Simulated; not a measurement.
Results of a calculation; reference values are marked as such.
All-electron atom: the curium ion Cm+ in [Xe] 4f14 5d10 5f8 6s1 6p6 7s2 (not the ground configuration). Code: a radial shooting solver on a logarithmic mesh with Libxc functionals. Model: scalar-relativistic Kohn-Sham, exchange-only PBE, spin-polarised, spherical densities, finite nucleus; open shells are filled with parallel spins first (spin-orbit coupling, left out, can overturn this in heavy ions); Fermi nuclear charge, rms radius 5.8153 fm.

Normalised radial functions P(r) = r R(r), r in bohr:

```
   r/bohr * 6p up, o 6p down (the largest magnitude, 0.925, reaches the edge; | marks zero, & curves that meet)
 0.003003                             &
 0.003524                             |&
 0.004135                             |&
 0.004852                             |&
 0.005694                             |&
 0.006629                             |&
 0.007779                             | &
 0.009129                             | &
  0.01071                             | o*
  0.01257                             |  &
  0.01475                             |  o*
  0.01731                             |   &
  0.02016                             |   o*
  0.02365                             |    &
  0.02776                             |    &
  0.03257                             |    &
  0.03822                             |   &
  0.04486                             |  &
  0.05222                             |&
  0.06128                            &|
  0.07191                         &   |
  0.08439                       &     |
  0.09904                      &      |
   0.1162                       &     |
   0.1353                         &   |
   0.1588                             &
   0.1863                             |   o*
   0.2187                             |       &
   0.2566                             |        o*
   0.3011                             |      &
   0.3505                             | &
   0.4114                       *o    |
   0.4827                 *o          |
   0.5665               &             |
   0.6648                  &          |
   0.7801                          &  |
   0.9155                             |      o*
    1.066                             |                &
    1.251                             |                       &
    1.468                             |                         o*
    1.722                             |                        &
    2.021                             |                   *o
    2.372                             |             *o
    2.761                             |        *o
     3.24                             |    *o
    3.803                             | *o
    4.463                             |&
    5.237                             &
    6.146                             &
    7.154                             &
    8.396                             &
    9.853                             &
    11.56                             &
```

6p up: eigenvalue -34.062 eV, 4 radial nodes at r = 0.0562, 0.159, 0.365, 0.818 bohr, <r> = 1.66 bohr, 90 % of the charge inside 2.39 bohr. 6p down: eigenvalue -30.468 eV, 4 radial nodes at r = 0.0562, 0.159, 0.365, 0.817 bohr, <r> = 1.71 bohr, 90 % of the charge inside 2.48 bohr.

Timing: the calculation behind this needed 0.44 s of wall time on one thread of Arm Neoverse N1. The host was shared with other jobs.
